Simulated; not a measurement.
Consider the redistribution: `C=NC[TeH]` + `O=C(S)O[SiH3]` → `O=C(S)[TeH]` + `C=NCO[SiH3]`.

Program: an electronic-structure code. Geometries: PBE0-D4/def2-TZVP. ΔE: electronic, gas phase. CBS: MP2 limit from def2 TZ/QZ plus the TZ coupled-cluster correction, frozen cores. Functionals use def2-TZVPP. def2 core potentials past Kr. For Te outer-core shells are correlated without core-valence functions, which leaves a few kJ/mol of doubt a bond. Each species was taken in one conformer, which may not be the lowest.

Is it downhill or uphill in electronic energy at CCSD(T)/CBS, and by how much? (An estimate is asked.)

Computed: Uphill: ΔE = +0.56 eV.

What do these levels give: PBE0-D4, PBE, MP2/def2-TZVPP, CCSD/def2-TZVPP, SCS-MP2/def2-QZVPP, HF/CBS(def2)? (An estimate is asked.)

Computed: PBE0-D4 0.58, PBE 0.51, MP2/def2-TZVPP 0.60, CCSD/def2-TZVPP 0.58, SCS-MP2/def2-QZVPP 0.55, HF/CBS(def2) 0.59 eV.

Largest T1 diagnostic among the species: 0.016.

From PBE to PBE0 (25 % exact exchange), in def2-TZVPP and without D4, ΔE moves by +0.06 eV.

Wall-clock times of runs on species here (6 to 12 atoms): PBE0-D4/def2-TZVPP single point (4 runs), 1.3 to 2.9 s each; CCSD(T)/def2-TZVPP single point (4 runs), 36 s to 2.4 min each. They ran on 2 to 4 threads of various AMD EPYC and Arm Neoverse processors. The hosts were shared with other jobs. The program was a development build.
